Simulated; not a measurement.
Po4+, 80 electrons, occupied as [Xe] 4f14 5d9.75 6s2 7s0.25 (fractional occupations, a model configuration). All-electron calculation, scalar-relativistic Kohn-Sham, PBE, spin-unpolarised, spherical densities, point nucleus. Program: a radial shooting solver on a logarithmic mesh with Libxc functionals.

Unscreened Slater integrals over Kohn-Sham orbitals (eV). Empty in this configuration: 6p.

| integral | value |
|---|---|
| F0(7s,7s) | 6.4687 |
| F0(7s,6s) | 7.8787 |
| G0(7s,6s) | 0.49004 |
| F0(7s,5d) | 8.3774 |
| G2(7s,5d) | 0.51171 |
| F0(7s,5p) | 8.5311 |
| G1(7s,5p) | 0.30047 |
| F0(7s,6p) | 7.6174 |
| G1(7s,6p) | 0.97091 |
| F0(6s,6s) | 13.094 |
| F0(6s,5d) | 15.318 |
| G2(6s,5d) | 3.1312 |
| F0(6s,5p) | 15.920 |
| G1(6s,5p) | 1.3655 |
| F0(6s,6p) | 11.788 |
| G1(6s,6p) | 7.4789 |
| F0(5d,5d) | 21.321 |
| F2(5d,5d) | 11.266 |
| F4(5d,5d) | 7.5855 |
| F0(5d,5p) | 23.480 |
| F2(5d,5p) | 12.056 |
| G1(5d,5p) | 14.814 |
| G3(5d,5p) | 9.2701 |
| F0(5d,6p) | 13.163 |
| F2(5d,6p) | 4.5394 |
| G1(5d,6p) | 1.6493 |
| G3(5d,6p) | 1.4834 |
| F0(5p,5p) | 26.629 |
| F2(5p,5p) | 14.390 |
| F0(5p,6p) | 13.556 |
| F2(5p,6p) | 3.6739 |
| G0(5p,6p) | 0.66013 |
| G2(5p,6p) | 0.90716 |
| F0(6p,6p) | 10.889 |
| F2(6p,6p) | 6.0109 |

Derived for the open shells (J is the average intra-shell exchange parameter used in DFT+U). 5d: Racah B = F2/49 - 5 F4/441 = 0.1439 eV, C = 35 F4/441 = 0.6020 eV, C/B = 4.18, F4/F2 = 0.673, J = (F2 + F4)/14 = 1.347 eV.

Cost: the calculation behind this needed 0.17 s on one thread (processor not recorded).
